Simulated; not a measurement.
Task: Coherent X-ray form factor from a spherical all-electron density. Method: Dirac Kohn-Sham, LDA (Slater exchange, Perdew-Wang correlation), spin-unpolarised, spherical densities, point nucleus; computed with a radial shooting solver on a logarithmic mesh with Libxc functionals.

sin(theta)/lambda (1/angstrom)  f0 (electrons)
0.05                                    92.169
0.1                                     89.809
0.15                                    86.274
0.2                                     82.024
0.25                                    77.499
0.3                                     73.040
0.4                                     65.020
0.5                                     58.432
0.6                                     52.999
0.8                                     44.415
1                                       37.896
1.25                                    31.625
1.5                                     26.619
2                                       19.340

The species is in the configuration that NIST lists as its ground one. Which atom or ion scatters so?

Result: The berkelium ion Bk4+, [Rn] 5f7. Extrapolating in s^2 from the first two rows gives f0(0) = 93.0, near the electron count 93; among species with that count, the fall with angle is slower the higher Z, and the table is that of Z = 97; from so few rows the species is fixed only to a neighbour or two.

Run time: the run behind this took 0.25 s of wall time on one thread (processor not recorded).
